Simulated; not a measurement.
Reaction (redistribution): `N[BH][SnH]([F])[Cl]` + `C[S][Al]([Cl])[Cl]` → `N[BH][Al]([Cl])[Cl]` + `C[S][SnH]([F])[Cl]`

Gas-phase electronic energies from the program, PBE0-D4/def2-TZVP geometries. CCSD(T)/CBS is the MP2 limit (def2-TZVPP, def2-QZVPP) plus CCSD(T) − MP2 in def2-TZVPP, frozen cores. Functionals use def2-TZVPP. B3LYP here is the variant with VWN-RPA as its local correlation; programs differ in this. HSE06 is defined as in plane-wave codes. Elements past krypton have def2 core potentials. For Sn outer-core shells are correlated without core-valence functions, which leaves a few kJ/mol of doubt a bond. One conformer a species, not always the lowest.

```json
{"level": "LDA (SPW92)", "ΔE (kJ/mol)": "76.7", "difference from CCSD(T)/CBS": "0.5"}
{"level": "PBE-D4", "ΔE (kJ/mol)": "70.3", "difference from CCSD(T)/CBS": "-5.9"}
{"level": "revPBE-D4", "ΔE (kJ/mol)": "69.8", "difference from CCSD(T)/CBS": "-6.4"}
{"level": "BLYP-D4", "ΔE (kJ/mol)": "71.4", "difference from CCSD(T)/CBS": "-4.8"}
{"level": "r2SCAN-D4", "ΔE (kJ/mol)": "78.1", "difference from CCSD(T)/CBS": "1.9"}
{"level": "B97M-V", "ΔE (kJ/mol)": "74.9", "difference from CCSD(T)/CBS": "-1.3"}
{"level": "PBE0-D4", "ΔE (kJ/mol)": "73.2", "difference from CCSD(T)/CBS": "-3.0"}
{"level": "B3LYP-D4", "ΔE (kJ/mol)": "74.1", "difference from CCSD(T)/CBS": "-2.1"}
{"level": "r2SCANh-D4", "ΔE (kJ/mol)": "78.7", "difference from CCSD(T)/CBS": "2.5"}
{"level": "r2SCAN0-D4", "ΔE (kJ/mol)": "79.4", "difference from CCSD(T)/CBS": "3.2"}
{"level": "HSE06-D4", "ΔE (kJ/mol)": "73.1", "difference from CCSD(T)/CBS": "-3.1"}
{"level": "BHLYP-D4", "ΔE (kJ/mol)": "76.1", "difference from CCSD(T)/CBS": "-0.1"}
{"level": "CAM-B3LYP-D4", "ΔE (kJ/mol)": "76.1", "difference from CCSD(T)/CBS": "-0.1"}
{"level": "B2PLYP", "ΔE (kJ/mol)": "76.6", "difference from CCSD(T)/CBS": "0.4"}
{"level": "PBE", "ΔE (kJ/mol)": "70.4", "difference from CCSD(T)/CBS": "-5.8"}
{"level": "revPBE", "ΔE (kJ/mol)": "68.4", "difference from CCSD(T)/CBS": "-7.8"}
{"level": "BLYP", "ΔE (kJ/mol)": "71.1", "difference from CCSD(T)/CBS": "-5.1"}
{"level": "r2SCAN", "ΔE (kJ/mol)": "78.2", "difference from CCSD(T)/CBS": "2.0"}
{"level": "PBE0", "ΔE (kJ/mol)": "73.4", "difference from CCSD(T)/CBS": "-2.8"}
{"level": "B3LYP", "ΔE (kJ/mol)": "74.1", "difference from CCSD(T)/CBS": "-2.1"}
{"level": "r2SCANh", "ΔE (kJ/mol)": "78.8", "difference from CCSD(T)/CBS": "2.6"}
{"level": "r2SCAN0", "ΔE (kJ/mol)": "79.5", "difference from CCSD(T)/CBS": "3.3"}
{"level": "HSE06", "ΔE (kJ/mol)": "73.3", "difference from CCSD(T)/CBS": "-2.9"}
{"level": "CAM-B3LYP", "ΔE (kJ/mol)": "76.4", "difference from CCSD(T)/CBS": "0.2"}
{"level": "LC-ωPBE", "ΔE (kJ/mol)": "76.1", "difference from CCSD(T)/CBS": "-0.1"}
{"level": "RPA@PBE/def2-TZVPP", "ΔE (kJ/mol)": "74.0", "difference from CCSD(T)/CBS": "-2.2"}
{"level": "HF/def2-SVP", "ΔE (kJ/mol)": "79.4", "difference from CCSD(T)/CBS": "3.2"}
{"level": "MP2/def2-SVP", "ΔE (kJ/mol)": "79.2", "difference from CCSD(T)/CBS": "3.0"}
{"level": "CCSD/def2-SVP", "ΔE (kJ/mol)": "76.6", "difference from CCSD(T)/CBS": "0.4"}
{"level": "CCSD(T)/def2-SVP", "ΔE (kJ/mol)": "76.3", "difference from CCSD(T)/CBS": "0.1"}
{"level": "HF/def2-TZVPP", "ΔE (kJ/mol)": "73.4", "difference from CCSD(T)/CBS": "-2.8"}
{"level": "SCS-MP2/def2-TZVPP", "ΔE (kJ/mol)": "79.0", "difference from CCSD(T)/CBS": "2.8"}
{"level": "CCSD/def2-TZVPP", "ΔE (kJ/mol)": "77.6", "difference from CCSD(T)/CBS": "1.4"}
{"level": "CCSD(T)/def2-TZVPP", "ΔE (kJ/mol)": "76.9", "difference from CCSD(T)/CBS": "0.7"}
{"level": "HF/def2-QZVPP", "ΔE (kJ/mol)": "72.5", "difference from CCSD(T)/CBS": "-3.7"}
{"level": "MP2/def2-QZVPP", "ΔE (kJ/mol)": "81.3", "difference from CCSD(T)/CBS": "5.1"}
{"level": "SCS-MP2/def2-QZVPP", "ΔE (kJ/mol)": "78.5", "difference from CCSD(T)/CBS": "2.3"}
{"level": "HF/CBS(def2)", "ΔE (kJ/mol)": "72.4", "difference from CCSD(T)/CBS": "-3.8"}
{"level": "MP2/CBS(def2)", "ΔE (kJ/mol)": "81.3", "difference from CCSD(T)/CBS": "5.1"}
{"level": "CCSD/CBS(def2)", "ΔE (kJ/mol)": "76.9", "difference from CCSD(T)/CBS": "0.7"}
{"level": "CCSD(T)/CBS", "ΔE (kJ/mol)": "76.2", "difference from CCSD(T)/CBS": "0"}
```

Largest T1 diagnostic among the species: 0.014.

From BLYP to BHLYP (50 % exact exchange), in def2-TZVPP and without D4, ΔE moves by +5.4 kJ/mol. In def2-TZVPP, CCSD(T) changes the Hartree–Fock value by +3.4 kJ/mol (the triples alone add −0.7 kJ/mol) and MP2 changes it by +8.5 kJ/mol. Leaving LDA and LC-ωPBE aside and taking each functional with its dispersion term where it has one, the values spread over 9.5 kJ/mol, from revPBE-D4 to r2SCAN0-D4. LDA lies +6.3 kJ/mol from PBE without D4.

CCSD(T)/CBS has its own doubt, a few kJ/mol and more with outer-core shells, so smaller differences from it don't rank the levels.

Wall times of runs on species here (8 to 9 atoms): revPBE-D4/def2-TZVPP single point (4 runs), 1.9 to 8.6 s each; LC-wPBE/def2-TZVPP single point (3 runs), 2.8 to 12 s each; CAM-B3LYP-D4/def2-TZVPP single point (4 runs), 3.6 to 15 s each; CCSD(T)/def2-SVP single point (4 runs), 4 to 9 s each; MP2/def2-QZVPP single point (4 runs), 18 to 41 s each; CCSD(T)/def2-TZVPP single point (4 runs), 2.2 to 4 min each. They ran on 2 to 4 threads of AMD EPYC or Arm Neoverse V2 (where recorded). Some hosts were shared, and the program was a development build.
